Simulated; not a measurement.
Geometry optimisation, RKS PBE-D4/6-31G.

input.yaml

```yaml
crystal:
  periodic: [false, false, false]
  atoms:
    - { symbol: C, position_ang: [-0.7181, 1.0282, 1.3295] }
    - { symbol: S, position_ang: [-1.2532, 1.0468, -0.4364] }
    - { symbol: Al, position_ang: [0.5865, -0.0438, -1.1439] }
    - { symbol: "N", position_ang: [0.7231, -1.9442, -1.16] }
    - { symbol: Cl, position_ang: [2.4197, 1.091, -1.7321] }
    - { symbol: H, position_ang: [0.1854, 1.6453, 1.4445] }
    - { symbol: H, position_ang: [-1.5321, 1.5851, 1.9069] }
    - { symbol: H, position_ang: [-0.6147, 0.0533, 1.6913] }
    - { symbol: H, position_ang: [1.05676, -2.15353, -2.15616] }
    - { symbol: H, position_ang: [1.62583, -2.18, -0.59611] }
basis:
  gaussian: { orbitals: "6-31G" }
hamiltonian:
  xc: pbe
  dispersion: d4
relax:
  f_tol: 0.015
  max_steps: 40
```

Launched with:

```bash
$ dft run input.yaml --threads 1 --pin off --max-ram 2048MiB --backend cpu --events-out ev --progress --plain --runs-dir out
```

Q: Where does it end, and by what steps?

A: It converged. The force dipped under the threshold on the way, but the program's further checks kept it going. Limits of this set-up: no polarisation functions. After 37 steps the energy has fallen by 1.245 eV; Cl5 moved furthest, 1.70 Å.

```csv
step,energy less start (eV),largest force component (eV/Å),accepted
0,0.0000,2.908,yes
2,-0.4699,1.878,yes
4,-0.7064,1.219,yes
6,-0.9614,0.520,yes
8,-1.0936,0.270,yes
10,-1.1371,0.526,yes
12,-1.1507,0.585,yes
14,-1.2140,0.291,yes
16,-1.2244,0.190,yes
18,-1.2398,0.048,yes
20,-1.2409,0.058,yes
22,-1.2419,0.039,yes
24,-1.2428,0.027,yes
26,-1.2433,0.041,yes
28,-1.2437,0.044,yes
30,-1.2416,0.156,no
32,-1.2440,0.035,no
34,-1.2443,0.024,yes
36,-1.2445,0.012,yes
37,-1.2445,0.012,yes
```

```xyz
10
Properties=species:S:1:pos:R:3
C -0.816 1.431 1.309
S -1.223 -0.027 0.137
Al 0.811 -0.531 -0.678
N 1.089 -1.891 -1.804
Cl 2.547 0.696 -0.081
H -0.325 2.241 0.755
H -1.788 1.767 1.694
H -0.179 1.085 2.134
H 0.359 -2.523 -2.129
H 2.004 -2.119 -2.190
```

Whether the end is a true minimum wasn't checked by a vibrational analysis.

Time of the run: 2.3 min on 1 thread of Intel(R) Xeon(R) Processor @ 2.70GHz, with other jobs on the host, peak memory 0.21 GiB.
